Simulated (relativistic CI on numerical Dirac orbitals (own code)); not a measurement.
# Pa⁴⁺: O4,5 absorption edge

Computed with this model: Dirac-Coulomb-Breit CI, KLI orbitals optimised for each configuration, QED by a radiative potential, valence Slater integrals scaled by 0.9, multiplet model of core-to-valence dipole absorption; configurations [Rn] 5f → [Xe] 4f14 5d9 5f2 6s2 6p6; 300 K; Lorentzian 1 eV and Gaussian 0.3 eV FWHM. Energies are those of the free ion, without screening or charge transfer. The branching ratio is the share of the lower-energy edge in the whole absorption, uncertain by about 0.02 where the edges overlap. S is read from ⟨S²⟩ = S(S + 1).

Field parameters in Wybourne normalisation; cubic f-shell fields have B⁴₄ = √(5/14) B⁴₀ and B⁶₄ = −√(7/2) B⁶₀. The field is a parameter set, without covalency.

free ion: ground-state S = 0.50, centroid 112.40 eV. Peaks (eV, height): 110.0 (90), 114.5 (76), 115.8 (100).

D3d, B20 = 2660, B40 = -4710, B43 = -1640, B60 = -1100, B63 = -350, B66 = 2710 cm⁻¹: ground-state S = 0.50, centroid 112.44 eV. Peaks (eV, height): 110.0 (91), 112.2 (14), 114.8 (82), 115.8 (100).

Oh, B40 = 9980, B60 = 2990 cm⁻¹: ground-state S = 0.50, centroid 112.42 eV. Peaks (eV, height): 110.2 (100), 114.8 (95), 115.8 (89).

Strongest unbroadened transitions for free ion:

```csv
Energy (eV),Relative strength
93.35,0.3
94.03,0.3
94.06,0.3
94.64,0.3
95.08,1.4
95.44,1.0
95.77,2.1
96.75,1.4
96.81,3.2
97.15,1.1
100.49,0.6
100.80,2.0
102.63,0.4
109.97,100.0
114.49,65.6
115.31,13.1
115.68,94.1
115.87,2.2
```
